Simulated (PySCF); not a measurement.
Compound: C₂H₅Ga.
Z-matrix (Å and degrees, GFN2-xTB geometry), rows numbered from 1:
```
C 
C   1  1.3298
Ga  2  2.0075  1  116.39
H   1  1.0872  2  120.34  3     0.03
H   1  1.0824  2  123.98  3  -179.99
H   2  1.0893  1  119.38  3   179.97
H   3  1.5835  2  125.75  1   179.97
H   3  1.5809  2  117.36  1    -0.01
```

The closed-shell ground state was solved at several levels (PySCF, density fitting, gas phase). The calculation is non-relativistic and has no spin–orbit coupling, an omission that weighs most on gallium.

```
                       level  basis functions  HOMO (eV)  LUMO (eV)  gap (eV)  dipole (D)
               PBE0/pcSseg-1              100      -8.11      -1.74      6.37        0.89
B3LYP/pcJ-1 (pcSseg-1 on Ga)              145      -7.90      -1.99      5.91        0.95
```

What might PBE0/def2-SVPD (118 basis functions) give for the same quantities?

HOMO -8.05 eV, LUMO -1.72 eV, gap 6.33 eV, dipole 0.84 D.

Over all these levels, which gives the widest orbital gap and which the narrowest?

PBE0/pcSseg-1 (global hybrid, 25 % exact exchange) has the widest, 6.37 eV, and B3LYP/pcJ-1 (pcSseg-1 on Ga) (global hybrid, 20 % exact exchange) the narrowest, 5.91 eV. Functional and basis both differ between the two, so the spread mixes both effects.

How far do the dipole and the HOMO energy spread over the levels?

The dipole runs from 0.84 to 0.95 D (mean 0.89 D) and the HOMO from -8.11 to -7.90 eV.

Timing: 3 timed runs behind this (inputs of 8 atoms) needed 11 to 21 s of wall time each, on one thread of Intel Xeon Platinum 8259CL (where recorded). Of these: TDDFT PBE0/def2-SVPD, 11 s; PBE0/pcSseg-1 NMR shielding, 11 s. Each time covers all that its run computed. Some hosts were shared with other jobs.
